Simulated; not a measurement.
Excited configurations of Pa IV: one electron is placed in a higher orbital outside [Rn] 5f1. The ground configuration is [Rn] 5f2. Calculated with a radial shooting solver on a logarithmic mesh with Libxc functionals: scalar-relativistic Kohn-Sham, PBEsol, spin-polarised, spherical densities, finite nucleus; open shells are filled with parallel spins first (spin-orbit coupling, left out, can overturn this in heavy ions); Fermi nuclear charge, rms radius 5.6995 fm. Excitation = E - E(ground); binding = E(ion) - E, where the ion is the core of charge +4; n* = 4/sqrt(2 binding) in atomic units, and the quantum defect is n - n*.

outer orbital  excitation (eV)  binding (eV)     n*  quantum defect  eigenvalue (eV)  <r> (bohr)
6d                       3.515        27.973  2.790           3.210          -23.766       2.502
6f                      18.076        13.412  4.029           1.971          -11.470       4.689
7s                       4.739        26.749  2.853           4.147          -23.735       3.221
7p                      10.835        20.653  3.247           3.753          -18.336       3.918
7d                      17.104        14.384  3.890           3.110          -12.726       5.236
7f                      22.618         8.870  4.954           2.046           -7.757       7.994

The Delta-SCF ionisation energy is 31.488 eV (NIST Atomic Spectra Database: 30.9 eV, semi-empirical). Self-interaction in the functional shifts the binding energies and quantum defects, so they are the method's values and not measured ones. Open shells are spherical and high-spin; term and fine-structure splittings are not resolved. Spin-orbit splitting is averaged out at the scalar-relativistic level.

Time and hardware: 8 timed runs behind this took 0.41 to 0.45 s of wall time each (median 0.43 s), on one thread (processor not recorded).
